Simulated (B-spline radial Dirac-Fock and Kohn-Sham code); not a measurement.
## The Sn-like isoelectronic sequence (50 electrons), Z = 94 to 103

These are calculated numbers from a radial atomic solver; the model is Dirac-Fock ΔSCF + Breit + QED. Binding energies in eV, tabulated ground configurations ([Kr] 4d10 4f4 throughout). Correlation and solid-state effects are left out.

| ion | 3s | 3d3/2 | 3d5/2 | 4p3/2 | outermost level | NIST ionisation energy |
| --- | --- | --- | --- | --- | --- | --- |
| Pu⁴⁴⁺ | 7835.0 | 5870.6 | 5673.0 | 2813.5 | 2153.4 (4f) | 2150 ± 110 |
| Am⁴⁵⁺ | ? | ? | ? | ? | ? | ? |
| Cm⁴⁶⁺ | 8382.7 | 6266.7 | 6048.4 | 3023.2 | 2333.7 (4f) | 2320 ± 120 |
| Bk⁴⁷⁺ | 8666.3 | 6469.9 | 6240.6 | 3130.9 | 2426.4 (4f) | 2410 ± 120 |
| Cf⁴⁸⁺ | 8956.6 | 6676.4 | 6435.7 | 3240.5 | 2520.8 (4f) | 2490 ± 120 |
| Es⁴⁹⁺ | 9253.9 | 6886.4 | 6633.9 | 3352.0 | 2617.0 (4f) | 2580 ± 120 |
| Fm⁵⁰⁺ | 9558.2 | 7099.7 | 6835.0 | 3465.4 | 2714.8 (4f) | 2680 ± 140 |
| Md⁵¹⁺ | 9869.9 | 7316.5 | 7039.1 | 3580.8 | 2814.4 (4f) | 2760 ± 140 |
| No⁵²⁺ | 10189.1 | 7536.8 | 7246.1 | 3698.1 | 2915.6 (4f) | 2860 ± 150 |
| Lr⁵³⁺ | 10515.8 | 7760.5 | 7456.2 | 3817.3 | 3018.6 (4f) | 2960 ± 150 |

Problem. Fill in the row of Am⁴⁵⁺.

Solution. 3s 8105.5, 3d3/2 6067.0, 3d5/2 5859.2, 4p3/2 2917.4, outermost 2242.7 (4f), NIST 2240 ± 110 eV.

NIST's values are for the lowest levels; a dash marks a value that is missing or belongs to another shell. Their kind here: theoretical. Where a p, d or f shell is open in either ion the computed value averages over both j values and all terms, while the table refers to the lowest levels; that difference holds spin-orbit splitting (largest in heavy or highly charged ions), term energies where several electrons share open shells, and correlation, and it can reach 10 % or more.
